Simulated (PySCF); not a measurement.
Job file and geometry (Å, from GFN2-xTB) of an NMR shielding run on SMILES C[AsH][SiH2][As]([SiH3])[SiH3], CH12As2Si3, PySCF, GIAO PBE0/pcSseg-1 NMR shielding, non-relativistic, gas phase; density fitting, a coarse starting grid and PySCF grid level 2 are the driver's defaults:

```
$ OMP_NUM_THREADS=1 python probes_run.py task.json out

{"job": {"kind": "nmr", "xc": "PBE0", "basis": "pcSseg-1"}, "charge": 0, "multiplicity": 1}
C      2.895495     0.468378     0.474707
As     2.335487     0.077207    -1.384118
Si     0.406169    -1.087305    -0.754646
As    -0.671565    -0.011331     1.023642
Si    -1.198763     1.890099    -0.185702
Si    -2.707595    -1.096348     0.870498
H      2.265806     1.268397     0.872401
H      2.799231    -0.402571     1.124166
H      3.929802     0.811428     0.503954
H      3.151878    -1.189548    -1.489446
H     -0.465780    -1.243534    -1.939548
H      0.694117    -2.477372    -0.336493
H      0.046278     2.570234    -0.593738
H     -1.966464     1.649115    -1.418214
H     -1.970626     2.834612     0.634049
H     -2.618814    -2.422932     1.495870
H     -3.739368    -0.339266     1.594148
H     -3.194044    -1.292947    -0.503187
```

Q: What does the program print?

A: 
```
coarse grid: 68744 points
cycle   1  E = -5384.0627287811  dE = -1.588e+00  |g| = 9.694e-01  |ddm| = 4.043e+00
cycle   2  E = -5384.0626219542  dE =  1.068e-04  |g| = 6.980e-01  |ddm| = 6.360e-01
cycle   3  E = -5384.1032561133  dE = -4.063e-02  |g| = 1.571e-01  |ddm| = 5.150e-01
cycle   4  E = -5384.1080401485  dE = -4.784e-03  |g| = 4.359e-02  |ddm| = 1.789e-01
cycle   5  E = -5384.1085266336  dE = -4.865e-04  |g| = 6.394e-03  |ddm| = 4.002e-02
cycle   6  E = -5384.1085344670  dE = -7.833e-06  |g| = 1.586e-03  |ddm| = 1.093e-02
final grid: 137600 points
cycle   7  E = -5384.1084295350  dE =  1.944e-07  |g| = 2.107e-03  |ddm| = 5.843e-03
cycle   8  E = -5384.1084289002  dE =  6.348e-07  |g| = 2.924e-03  |ddm| = 6.788e-03
cycle   9  E = -5384.1084305768  dE = -1.677e-06  |g| = 1.421e-04  |ddm| = 3.598e-03
cycle  10  E = -5384.1084305831  dE = -6.318e-09  |g| = 3.118e-05  |ddm| = 2.295e-04
cycle  11  E = -5384.1084305833  dE = -1.901e-10  |g| = 4.063e-06  |ddm| = 2.892e-05
converged SCF energy = -5384.1084305833

GIAO shielding tensors (ppm)
atom      isotropic    diamagn.    paramagn.     s11        s22        s33       span
  0 C      186.117     249.926     -63.809    176.714    186.662    194.974     18.260
  1 As    1817.527    2878.008   -1060.481   1661.619   1767.558   2023.404    361.786
  2 Si     395.825     880.900    -485.075    337.979    401.235    448.262    110.283
  3 As    2186.716    2882.730    -696.014   2054.224   2236.550   2269.375    215.150
  4 Si     430.786     880.414    -449.629    385.556    427.577    479.224     93.668
  5 Si     426.159     879.541    -453.383    377.613    420.435    480.428    102.815
  6 H       30.911      31.795      -0.883     24.255     31.269     37.210     12.955
  7 H       30.284      31.082      -0.798     24.802     28.410     37.639     12.837
  8 H       30.649      28.043       2.607     24.084     27.046     40.817     16.732
  9 H       28.788      30.016      -1.227     21.839     23.299     41.226     19.387
 10 H       27.176      29.875      -2.699     22.223     26.054     33.252     11.030
 11 H       26.794      30.130      -3.336     21.280     25.682     33.421     12.141
 12 H       27.473      29.597      -2.124     21.980     27.583     32.856     10.876
 13 H       27.632      29.250      -1.618     23.900     24.835     34.161     10.261
 14 H       27.575      29.161      -1.586     23.198     24.401     35.124     11.926
 15 H       27.502      28.514      -1.012     23.045     24.706     34.756     11.711
 16 H       27.463      28.305      -0.842     22.989     24.589     34.810     11.822
 17 H       27.592      28.385      -0.793     23.076     25.651     34.048     10.972
```

Relativistic effects, spin–orbit coupling among them, are left out; they matter for As and for the light atoms bonded to it.

Size and cost of the density-fitted run: 231 basis functions, 80 s wall time on 1 thread of an Arm Neoverse V1, shared host; peak memory 1.1 GiB.
